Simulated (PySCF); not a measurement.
Correlation energy of Ac(53+) (actinium, charge +53)

Starting occupation: [Kr]. Computed with PySCF 2.14 in an uncontracted even-tempered set (18 s from 3.6 bohr⁻², ratio 2.6; 16 p from 4.6 bohr⁻², ratio 2.6; 11 d from 4.6 bohr⁻², ratio 2.6; 5 f from 4.7 bohr⁻², ratio 2.8), with X2C-1e with screened-nucleus spin-orbit coupling, Gaussian nucleus. Frozen: [Ar] 3d10; 8 electrons correlated; the 114 highest virtual spinors left out.

MP2 pair energies summed by pair of shells (mhartree):

```json
{"pair": "4p3/2-4p3/2", "energy": "-135.05", "share (%)": "40.9"}
{"pair": "4p1/2-4p3/2", "energy": "-107.90", "share (%)": "32.7"}
{"pair": "4p3/2-4s1/2", "energy": "-32.11", "share (%)": "9.7"}
{"pair": "4p1/2-4p1/2", "energy": "-27.32", "share (%)": "8.3"}
{"pair": "4p1/2-4s1/2", "energy": "-16.22", "share (%)": "4.9"}
{"pair": "4s1/2-4s1/2", "energy": "-11.49", "share (%)": "3.5"}
```

Total MP2 correlation energy: -330.10 mhartree.

The virtual space was cut to 74 spinors, which keep -326.04 of the -330.10 mhartree of MP2 correlation.

| level | correlation energy (mhartree) |
| --- | --- |
| CCSD | -345.04 |
| (T) | -1.67 |
| CCSD(T) | -346.71 |

Diagnostics: T1 = 0.00011, largest double amplitude 0.030.

Q: Is a single reference adequate?

A: Yes: T1 lies below 0.03 and no double amplitude reaches 0.07.

At this charge the one-electron X2C treatment keeps the bare 1/r₁₂, with no two-electron picture change or Breit term. The effect here is smaller than on the frozen 1s shell.

Time and hardware: of two timed runs behind this, the shorter took 4.2 s of wall time and the longer 61 s, on one thread of Arm Neoverse V2. The hosts were shared, so the times are rough. Work shared with other runs, such as the integrals, isn't counted.
